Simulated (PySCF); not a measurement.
Isomers of C7H5ClF4, from PBE0-D3(BJ)/def2-SVP geometry optimisation, gas phase (PySCF). One conformer each, no zero-point energy, no frequencies.

Question: Which is lower in electronic energy at this level?
A. `[CH2:1]=[CH:2][C@:3]([F:4])([Cl:5])[C:6]#[C:7][CH2:8][C:9]([F:10])([F:11])[F:12]` with C1–C2–C3–F4 -1°: A = 1508, B = 331.1, C = 309.5 MHz, dipole 0.83 D
B. `[F:1][C:2]([F:3])=[C:4]([F:5])[C@@H:6]1[CH2:7][C@:8]12[CH2:9][C@@:10]2([F:11])[Cl:12]` with C2–C4–C6–C7 -150°: A = 1831, B = 381.6, C = 358.8 MHz, dipole 1.21 D

Answer: A. That is `C=C[C@](C#CCC(F)(F)F)(F)Cl`, 13.0 kcal/mol below the other.

| SMILES | mapped SMILES | E (Eh) | relative (kcal/mol) | relative (kJ/mol) | dipole (D) |
| --- | --- | --- | --- | --- | --- |
| C=C[C@](F)(Cl)C#CCC(F)(F)F | [CH2:1]=[CH:2][C@:3]([F:4])([Cl:5])[C:6]#[C:7][CH2:8][C:9]([F:10])([F:11])[F:12] | -1127.76362 | 0.0 | 0.0 | 0.83 |
| FC(F)=C(F)[C@@H]1C[C@]12C[C@@]2(F)Cl | [F:1][C:2]([F:3])=[C:4]([F:5])[C@@H:6]1[CH2:7][C@:8]12[CH2:9][C@@:10]2([F:11])[Cl:12] | -1127.74291 | 13.0 | 54.4 | 1.21 |

As drawn, the lower has a C≡C bond, which the higher lacks; the higher has a three-membered ring and a quaternary carbon, which the lower lacks.

Cost: two timed runs behind this (PBE0-D3(BJ)/def2-SVP geometry optimisation; inputs of 17 atoms) needed 4.7 min of wall time each, on 1 to 2 threads of Intel Xeon at 2.5 GHz (where recorded). Some hosts were shared with other jobs, which can slow a run.
